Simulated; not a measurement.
`S[SiH2][CH2][GeH3]` → `[SiH3]S[CH2][GeH3]`  (isomerisation)

Computed with an electronic-structure code on PBE0-D4/def2-TZVP structures; ΔE is electronic, products minus reactants. CCSD(T)/CBS adds triple-zeta CCSD(T) − MP2 to the extrapolated MP2 energy (def2 sets, frozen cores). DFT in def2-TZVPP. B3LYP here is the variant with VWN-RPA as its local correlation; programs differ in this. HSE06 is defined as in plane-wave codes. For Ge outer-core shells are correlated without core-valence functions, which leaves a few kJ/mol of doubt a bond. Scalar relativity is left out up to krypton. Each species was taken in one conformer, which may not be the lowest.

```tsv
level	ΔE (kJ/mol)	difference from CCSD(T)/CBS
PBE-D4	63.7	-3.4
BLYP-D4	60.8	-6.3
HSE06-D4	66.9	-0.2
ωB97X-V	66.0	-1.1
B2PLYP	64.2	-2.9
PBE-QIDH	68.5	1.4
revPBE	60.0	-7.1
PBE0	65.5	-1.6
B3LYP	61.8	-5.3
r2SCAN0	69.1	2.0
RPA@PBE/def2-TZVPP	64.4	-2.7
MP2/def2-SVP	67.5	0.4
SCS-MP2/def2-TZVPP	65.4	-1.7
CCSD(T)/def2-TZVPP	68.3	1.2
MP2/def2-QZVPP	67.8	0.7
MP2/CBS(def2)	67.5	0.4
CCSD(T)/CBS	67.1	0
```

Largest T1 diagnostic among the species: 0.011.

From PBE to PBE0 (25 % exact exchange), in def2-TZVPP and without D4, ΔE moves by +3.4 kJ/mol. In def2-TZVPP, CCSD(T) changes the Hartree–Fock value by +4.5 kJ/mol (the triples alone add −0.6 kJ/mol) and MP2 changes it by +4.9 kJ/mol. Leaving LDA and LC-ωPBE aside and taking each functional with its dispersion term where it has one, the values, not all of them listed here, spread over 8.9 kJ/mol, from BLYP-D4 to B97M-V. LDA lies +4.7 kJ/mol from PBE without D4.

CCSD(T)/CBS has its own doubt, a few kJ/mol and more with outer-core shells, so smaller differences from it don't rank the levels.

Wall times of runs on species here (12 atoms): BLYP-D4/def2-TZVPP single point (2 runs), 1.6 to 2.8 s each; PBE0-D4/def2-TZVPP single point (2 runs), 2.7 to 3.9 s each; PBE0-D4/def2-TZVP relaxation (2 runs), 23 to 24 s each; PBE0-D4/def2-TZVP vibrational analysis (2 runs), 2.8 to 3.5 min each. They ran on 4 threads of Arm Neoverse V2 or Intel Xeon Platinum 8581C (where recorded). Some hosts were shared with other jobs. The program was a development build.
